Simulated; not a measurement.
Consider the formal exchange of groups at a C–N bond: `NCO[SiH2]Cl` + CH₄ → `CCO[SiH2]Cl` + NH₃.

Isolated molecules relaxed with PBE0-D4/def2-TZVP; ΔE leaves out vibrations. CCSD(T)/CBS adds triple-zeta CCSD(T) − MP2 to the extrapolated MP2 energy (def2 sets, frozen cores). This one scheme is used for every species. DFT in def2-TZVPP. Each species was taken in one conformer, which may not be the lowest.

| level | ΔE (kJ/mol) | difference from CCSD(T)/CBS |
| --- | --- | --- |
| revPBE-D4 | -0.4 | 7.9 |
| BLYP-D4 | 0.5 | 8.8 |
| r2SCAN-D4 | -0.7 | 7.6 |
| PBE0-D4 | -2.5 | 5.8 |
| ωB97X-V | -2.7 | 5.6 |
| PBE | 0.6 | 8.9 |
| revPBE | 0.4 | 8.7 |
| PBE0 | -1.9 | 6.4 |
| BHLYP | -2.0 | 6.3 |
| CAM-B3LYP | -0.7 | 7.6 |
| LC-ωPBE | -2.8 | 5.5 |
| MP2/def2-SVP | 4.1 | 12.4 |
| CCSD/def2-TZVPP | -6.3 | 2.0 |
| HF/def2-QZVPP | -3.5 | 4.8 |
| MP2/def2-QZVPP | -8.5 | -0.2 |
| HF/CBS(def2) | -3.6 | 4.7 |
| CCSD(T)/CBS | -8.3 | 0 |

Largest T1 diagnostic among the species: 0.011.

In def2-TZVPP, CCSD(T) changes the Hartree–Fock value by −3.0 kJ/mol (the triples alone add +0.6 kJ/mol) and MP2 changes it by −4.0 kJ/mol. From BLYP to BHLYP (50 % exact exchange), in def2-TZVPP and without D4, ΔE moves by −3.9 kJ/mol.

CCSD(T)/CBS has its own doubt, a few kJ/mol and more with outer-core shells, so smaller differences from it don't rank the levels.

Wall-clock times of runs on species here (4 to 12 atoms): BLYP-D4/def2-TZVPP single point (4 runs), 0.25 to 3.8 s each; CCSD(T)/def2-TZVPP single point (4 runs), 0.55 s to 6.1 min each. They ran on 2 to 4 threads of various AMD EPYC and Arm Neoverse processors (where recorded). Some hosts were shared, so the times are rough. The program was a development build.
